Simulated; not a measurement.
Reactions of CH$_{6}$B$_{2}$GeO (`[GeH3][CH]1BOB1`).

Isolated molecules relaxed with PBE0-D4/def2-TZVP; ΔE leaves out vibrations. CCSD(T)/CBS adds triple-zeta CCSD(T) − MP2 to the extrapolated MP2 energy (def2 sets, frozen cores). This one scheme is used for every species. For Ga, Ge outer-core shells are correlated without core-valence functions, which leaves a few kJ/mol of doubt a bond. Scalar relativity is left out up to krypton. Each species was taken in one conformer, which may not be the lowest.

Task: Order these by ΔE at CCSD(T)/CBS, lowest first. (Estimate.)
A. `[GeH3][CH]1BOB1` + `CO[SiH2]N` → `CO[SiH2][NH][GeH3]` + `B1CBO1`
B. `[GeH3][CH]1BOB1` + `O=CO` → `O=C[O][GeH3]` + `B1CBO1`
C. `[GeH3][CH]1BOB1` + CH₃NH₂ → `C[NH][GeH3]` + `B1CBO1`
D. `[GeH3][CH]1BOB1` + `[F][GaH][Cl]` → `[F][Ga]([Cl])[GeH3]` + `B1CBO1`

Result: D (-0.39 eV), B (-0.23 eV), A (+0.04 eV), C (+0.14 eV).

Largest T1 diagnostic: 0.016, for `O=CO`.

Wall-clock times of runs on species here: PBE0-D4/def2-TZVP vibrational analysis (8 runs), 25 s to 2.8 min each. They ran on 2 to 4 threads of various AMD EPYC, Arm Neoverse and Intel Xeon processors (where recorded). Some shared hosts; development build.
